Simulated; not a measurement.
The numbers below are computed, except where a source is named.
Cr23+, 1 electrons, occupied as 1s1.

Code: a radial shooting solver on a logarithmic mesh with Libxc functionals. Model: scalar-relativistic Kohn-Sham, PBE, spin-unpolarised, spherical densities, point nucleus; without spin polarisation the odd electron is poorly described.

Energy parts (eV):
part                      energy
total                  -7860.027
kinetic                 7982.748
electron-nucleus      -15880.567
Hartree                  205.743
exchange-correlation    -167.950

Orbitals (lengths in bohr, moments of r in powers of bohr; <r^-3> diverges for s and p1/2; r(max) is where P^2 peaks):
| orbital | occ. | eigenvalue (eV) | <r^-3> | r(max) | <r^4> | <1/r> |
|---|---|---|---|---|---|---|
| 1s | 1 | -7698.477 | - | 0.04107 | 0.00006726 | 24.32 |

The highest occupied level is 1s at -7698.5 eV. Summed over all electrons, <r^2> = 0.005160 bohr^2, which gives a Langevin (diamagnetic) susceptibility term of -0.00409 x 10^-6 cm^3/mol.

Run time: the run behind this took 0.02 s of wall time on one thread (processor not recorded).
